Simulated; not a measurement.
Reactions of `OB(O)S`.

Computed with an electronic-structure code on PBE0-D4/def2-TZVP structures; ΔE is electronic, products minus reactants. CCSD(T)/CBS is the MP2 limit (def2-TZVPP, def2-QZVPP) plus CCSD(T) − MP2 in def2-TZVPP, frozen cores. This one scheme is used for every species. Functionals use def2-TZVPP. B3LYP here is the variant with VWN-RPA as its local correlation; programs differ in this. No spin–orbit coupling; open shells (•) take unrestricted orbitals. Elements past krypton have def2 core potentials. For Br, Sb, Se outer-core shells are correlated without core-valence functions, which leaves a few kJ/mol of doubt a bond. Scalar relativity is left out up to krypton. One conformer a species, not always the lowest.

```csv
reaction,CCSD(T)/CBS(def2) (eV)
`OB(O)S` + `CO[SiH](N)Cl` → `COB(O)S` + `N[SiH](O)Cl`,-0.12
`OB(O)S` + `[F][SbH][SiH3]` → `OB(O)[SiH3]` + `[F][SbH][SH]`,0.52
`OB(O)S` + `CSS` → `CSSB(O)O` + H₂S,-0.16
`OB(O)S` + `CC[SeH]` → `CC[Se]B(O)O` + H₂S,-0.06
`OB(O)S` + `[CH3]`• → `OB(O)[S]`• + CH₄,-0.79
`OB(O)S` + `[SiH3][SiH2][SiH]1[CH2][AlH]1` → `OB(S)[SiH2][SiH3]` + `O[SiH]1[CH2][AlH]1`,0.71
`OB(O)S` + `C[CH](C)[Al]([CH3])[Br]` → `CC(C)B(O)O` + `[CH3][Al]([SH])[Br]`,-0.85
`OB(O)S` + `C=C(F)BS` → `OB(O)BS` + `C=C(F)S`,?
`OB(O)S` + `C[SiH](S)Cl` → `CB(O)S` + `O[SiH](S)Cl`,?
`OB(O)S` + `BC(=C)C` → `BB(O)S` + `C=C(C)O`,?
```

Fill in the missing values. (Best estimate.)

The calculation gave: `OB(O)S` + `C=C(F)BS` → `OB(O)BS` + `C=C(F)S`: +1.45 eV; `OB(O)S` + `C[SiH](S)Cl` → `CB(O)S` + `O[SiH](S)Cl`: +0.13 eV; `OB(O)S` + `BC(=C)C` → `BB(O)S` + `C=C(C)O`: +2.18 eV.

Largest T1 diagnostic: 0.015, for `OB(O)BS`.

Wall-clock times of runs on species here (3 to 16 atoms): PBE0-D4/def2-TZVPP single point (30 runs), 0.25 to 7.5 s each on 2 to 4 threads, plus one NVIDIA H100 GPU for 3 of the runs; PBE0-D4/def2-TZVP vibrational analysis (25 runs), 1.7 s to 4 min each on 2 to 4 threads, plus one NVIDIA H100 GPU for one of the runs. They ran on various AMD EPYC, Arm Neoverse and Intel Xeon processors (where recorded). Some hosts and some GPUs were shared with other jobs. The program was a development build.
